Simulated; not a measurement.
Consider the cleavage of the Si–B bond: `BCB(N)[SiH3]` + `CS[Si]O` → `CS[Si]O[SiH3]` + `BCBN`.

Computed with an electronic-structure code on PBE0-D4/def2-TZVP structures; ΔE is electronic, products minus reactants. CBS: MP2 limit from def2 TZ/QZ plus the TZ coupled-cluster correction, frozen cores. This one scheme is used for every species. DFT in def2-TZVPP. B3LYP here is the variant with VWN-RPA as its local correlation; programs differ in this. One conformer a species, not always the lowest.

`BCB(N)[SiH3]`:

```xyz
14

B     0.888   -1.192    1.406
C    -0.511   -1.029    0.788
B    -0.155   -0.039   -0.417
N     0.593   -0.517   -1.491
Si   -0.719    1.902   -0.387
H     1.314   -0.396    2.195
H     1.618   -2.071    1.040
H    -1.242   -0.553    1.444
H    -0.913   -1.954    0.364
H     0.845    0.048   -2.284
H     0.921   -1.469   -1.555
H    -0.217    2.664   -1.570
H    -0.215    2.583    0.840
H    -2.206    2.022   -0.373
```

`CS[Si]O`:

```xyz
8

C     0.141   -0.640    1.405
S    -0.632    0.486    0.211
Si    0.565    0.052   -1.516
O    -0.111    1.062   -2.632
H    -0.607   -1.343    1.769
H     0.534   -0.061    2.239
H     0.957   -1.194    0.935
H    -0.848    1.637   -2.411
```

`CS[Si]O[SiH3]`:

Cartesian coordinates in Å:
```
C 0.152 -2.101 -0.749
S -1.612 -1.904 -0.386
Si -1.935 0.080 0.349
O -0.407 0.710 0.311
Si 0.393 2.107 0.660
H 0.686 -1.176 -0.538
H 0.263 -2.362 -1.800
H 0.547 -2.906 -0.132
H 1.410 1.823 1.701
H -0.557 3.137 1.155
H 1.060 2.591 -0.573
```

`BCBN`:

Cartesian coordinates in Å:
```
B 0.854 1.401 -0.227
C 0.043 0.305 -0.941
B 0.048 -0.885 0.111
N -1.005 -1.063 1.001
H 0.305 2.283 0.372
H 2.052 1.356 -0.193
H -0.982 0.598 -1.178
H 0.562 -0.073 -1.827
H 0.973 -1.644 0.184
H -1.031 -1.809 1.675
H -1.817 -0.469 1.023
```

| level | ΔE (kcal/mol) | difference from CCSD(T)/CBS |
| --- | --- | --- |
| r2SCAN-D4 | -24.7 | 1.2 |
| PBE0-D4 | -22.4 | 3.5 |
| B3LYP-D4 | -26.9 | -1.0 |
| ωB97X-V | -25.4 | 0.5 |
| ωB97M-V | -26.1 | -0.2 |
| r2SCAN | -24.7 | 1.2 |
| B3LYP | -27.1 | -1.2 |
| HF/def2-TZVPP | -33.2 | -7.3 |
| MP2/def2-TZVPP | -27.3 | -1.4 |
| SCS-MP2/def2-TZVPP | -28.5 | -2.6 |
| CCSD/def2-TZVPP | -26.9 | -1.0 |
| CCSD(T)/def2-TZVPP | -26.0 | -0.1 |
| SCS-MP2/def2-QZVPP | -28.7 | -2.8 |
| HF/CBS(def2) | -33.8 | -7.9 |
| MP2/CBS(def2) | -27.2 | -1.3 |
| CCSD/CBS(def2) | -26.9 | -1.0 |
| CCSD(T)/CBS | -25.9 | 0 |

Largest T1 diagnostic among the species: 0.014.

In def2-TZVPP, CCSD(T) changes the Hartree–Fock value by +7.2 kcal/mol (the triples alone add +1.0 kcal/mol) and MP2 changes it by +5.9 kcal/mol. From PBE to PBE0 (25 % exact exchange), in def2-TZVPP and without D4, ΔE moves by −1.9 kcal/mol.

CCSD(T)/CBS has its own doubt, a few kJ/mol and more with outer-core shells, so smaller differences from it don't rank the levels.

Wall-clock times of runs on species here (8 to 14 atoms): PBE0-D4/def2-TZVPP single point (4 runs), 2.4 to 3 s each; B3LYP-D4/def2-TZVPP single point (4 runs), 3.8 to 4.7 s each; wB97X-V/def2-TZVPP single point (4 runs), 5.5 to 9.5 s each; MP2/def2-QZVPP single point (3 runs), 20 to 25 s each; PBE0-D4/def2-TZVP relaxation (4 runs), 46 to 85 s each; PBE0-D4/def2-TZVP vibrational analysis (3 runs), 2.1 to 2.4 min each. They ran on 2 to 4 threads of various AMD EPYC, Arm Neoverse and Intel Xeon processors. The hosts were shared, so the times are rough. The program was a development build.
